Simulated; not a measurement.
`[SiH3]O[SiH2][GaH2]` + `C=N` → `C=N[SiH2]O[SiH3]` + `[GaH3]` at 400 K and 1 bar (cleavage of the Si–Ga bond).

Computed with an electronic-structure code on PBE0-D4/def2-TZVP structures; ΔE is electronic, products minus reactants. CCSD(T)/CBS adds triple-zeta CCSD(T) − MP2 to the extrapolated MP2 energy (def2 sets, frozen cores). This one scheme is used for every species. For Ga outer-core shells are correlated without core-valence functions, which leaves a few kJ/mol of doubt a bond. Scalar relativity is left out up to krypton. Each species was taken in one conformer, which may not be the lowest.

```json
{"species": "`[SiH3]O[SiH2][GaH2]`", "CCSD(T)/CBS energy (Eh)": "-2581.53792", "H − E (kJ/mol)": "197.0", "S (J/(mol·K))": "410.7"}
{"species": "`C=N`", "CCSD(T)/CBS energy (Eh)": "-94.52360", "H − E (kJ/mol)": "119.4", "S (J/(mol·K))": "238.9"}
{"species": "`C=N[SiH2]O[SiH3]`", "CCSD(T)/CBS energy (Eh)": "-750.37116", "H − E (kJ/mol)": "242.7", "S (J/(mol·K))": "424.6"}
{"species": "`[GaH3]`", "CCSD(T)/CBS energy (Eh)": "-1925.70545", "H − E (kJ/mol)": "64.2", "S (J/(mol·K))": "231.8"}
```

H − E and S are ideal-gas, rigid-rotor, harmonic terms from PBE0-D4/def2-TZVP, for one conformer and one mirror image of each species. 1 Eh = 2625.50 kJ/mol, R = 8.31446 J/(mol·K).

Problem. By hand: ΔE, ΔH, ΔS and ΔG.

Solution. ΔE = (-750.37116) + (-1925.70545) − (-2581.53792) − (-94.52360) = -0.01509 Eh = -39.6 kJ/mol. Δ(H − E) = 242.7 + 64.2 − 197.0 − 119.4 = -9.5, so ΔH = -49.1 kJ/mol. ΔS = 424.6 + 231.8 − 410.7 − 238.9 = 6.8 J/(mol·K). ΔG = -49.1 − 400 × (6.8)/1000 = -51.8 kJ/mol.

Problem. By hand: the equilibrium constant, and the temperature at which ΔG would vanish if ΔH and ΔS stayed fixed.

Solution. log₁₀ K = −ΔG/(RT ln 10) = 6.8. ΔH and −TΔS have one sign here, so there is no such temperature.

The number of gas molecules stays the same, so ΔS is small and ΔH decides. A doubt of 5 kJ/mol in ΔE shifts log₁₀ K by 0.7 here. Other conformers and mirror images would add mixing entropy, several J/(mol·K) or more a flexible species. Modes under 60 cm⁻¹, often nearly free rotors, make the harmonic entropy too high. These are equilibria of isolated gas molecules and say nothing of rates. Largest T1 diagnostic: 0.013 (customary marks: 0.02 for closed shells, 0.045 for open ones).

ΔS is within the doubt of such terms, so its sign, and with it that verdict, could turn.

Wall times of runs on species here (4 to 12 atoms): PBE0-D4/def2-TZVP relaxation (4 runs), 2.3 s to 3.2 min each; PBE0-D4/def2-TZVP vibrational analysis (4 runs), 11 s to 2.3 min each. They ran on 2 to 4 threads of Arm Neoverse V1 or Intel Xeon at 2.6 GHz (where recorded). Some hosts were shared, so the times are rough. The program was a development build.
